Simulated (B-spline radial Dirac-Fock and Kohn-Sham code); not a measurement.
# Scattering functions of Ra⁴⁵⁺

System: the Ra⁴⁵⁺ ion, [Kr] 4d7.

Input of the calculation (task.json; shells as n, l, electrons):

```json
{"items": [{
  "Z": 88,
  "q": 45,
  "cfg": [[1, 0, 2], [2, 0, 2], [2, 1, 6], [3, 0, 2], [3, 1, 6], [3, 2, 10], [4, 0, 2], [4, 1, 6], [4, 2, 7]],
  "A": 226,
  "rrms": 5.7211,
  "do": ["scatter"],
  "s": [0.0, 0.05, 0.1, 0.15, 0.2, 0.25, 0.3, 0.35, 0.4, 0.45, 0.5, 0.6, 0.7, 0.8, 0.9, 1.0, 1.1, 1.2, 1.4, 1.6, 1.8, 2.0, 2.5, 3.0, 3.5, 4.0, 5.0, 6.0],
  "pz": [0, 0.1, 0.2, 0.3, 0.4, 0.5, 0.6, 0.8, 1.0, 1.2, 1.4, 1.6, 1.8, 2.0, 2.5, 3.0, 4.0, 5.0, 7.0, 10.0, 15.0, 20.0, 30.0, 40.0, 60.0, 100.0],
  "hv_scatter": [1000, 2000, 5000, 8047.8, 17479.3, 30000, 200000, 500000]
}]}
```

Run with: `python xray_run.py task.json out`

Model: configuration-average Dirac-Fock orbitals. Program: a B-spline atomic structure program. f₀ is the Fourier transform of the spherical electron density, S the Waller-Hartree incoherent function, and s = sin θ/λ. The electron scattering factor follows from the Mott-Bethe formula f_e = 0.023934 Å⁻¹·(Z − f₀)/s².

| s (Å⁻¹) | f₀ | S | f_e (Å) |
| --- | --- | --- | --- |
| 0 | 43.000 | 0.000 | – |
| 0.05 | 42.956 | 0.037 | 431.233 |
| 0.1 | 42.825 | 0.148 | 108.123 |
| 0.15 | 42.607 | 0.331 | 48.286 |
| 0.2 | 42.305 | 0.583 | 27.341 |
| 0.25 | 41.923 | 0.900 | 17.645 |
| 0.3 | 41.463 | 1.278 | 12.376 |
| 0.35 | 40.930 | 1.711 | 9.197 |
| 0.4 | 40.329 | 2.193 | 7.131 |
| 0.45 | 39.666 | 2.718 | 5.713 |
| 0.5 | 38.947 | 3.279 | 4.696 |
| 0.6 | 37.365 | 4.485 | 3.366 |
| 0.7 | 35.637 | 5.763 | 2.558 |
| 0.8 | 33.818 | 7.070 | 2.026 |
| 0.9 | 31.958 | 8.374 | 1.656 |
| 1 | 30.105 | 9.654 | 1.386 |
| 1.1 | 28.301 | 10.895 | 1.181 |
| 1.2 | 26.577 | 12.091 | 1.021 |
| 1.4 | 23.463 | 14.344 | 0.788 |
| 1.6 | 20.863 | 16.420 | 0.628 |
| 1.8 | 18.769 | 18.329 | 0.511 |
| 2 | 17.104 | 20.070 | 0.424 |
| 2.5 | 14.124 | 23.690 | 0.283 |
| 3 | 11.845 | 26.433 | 0.203 |
| 3.5 | 9.813 | 28.617 | 0.153 |
| 4 | 8.092 | 30.444 | 0.120 |
| 5 | 5.875 | 33.332 | 0.079 |
| 6 | 4.839 | 35.466 | 0.055 |

f₀ starts at the number of electrons, 43, and has fallen to half at s ≈ 1.55 Å⁻¹. The sum of ⟨r²⟩ over the electrons is 2.388 bohr². For an ion f_e diverges as s goes to zero, because of the net charge.
